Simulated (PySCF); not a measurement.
# How methods differ on the ionisation energy of Sg⁹⁴⁺

Sg⁹⁴⁺ [Ne] 3s2 → Sg⁹⁵⁺ [Ne] 3s1 [3s1/2^1, M_J = 1/2], as a difference of total energies. All numbers are calculated (PySCF 2.14, the two-component X2C-1e Hamiltonian, in an even-tempered Gaussian basis (17 s from 45 bohr⁻², ratio 2.4; 15 p from 59 bohr⁻², ratio 2.4; 4 d from 190 bohr⁻², ratio 2.6; 4 f from 280 bohr⁻², ratio 2.6)). Correlated levels: 1s2 frozen; the 50 highest virtual spinors dropped. "Screened" scales the spin-orbit matrix elements by Boettger's factors to mimic the two-electron term; Breit and QED terms are absent.

```json
{"method": "GHF (spin-free)", "ionisation energy (eV)": "17344.2"}
{"method": "GMP2 (spin-free)", "ionisation energy (eV)": "17347.0"}
{"method": "GHF (screened spin-orbit)", "ionisation energy (eV)": "17336.9"}
{"method": "GMP2 (screened spin-orbit)", "ionisation energy (eV)": "17341.2"}
```

Task: How much does correlation contribute at GMP2 (screened spin-orbit)?

Result: 17341.2 − (17336.9) = 4.3 eV, measured against GHF (screened spin-orbit).

Breit and QED terms and the two-electron picture change are absent.

For comparison: 17300 ± 400 eV (theoretical estimate listed by NIST; NIST Atomic Spectra Database, ionization energies).
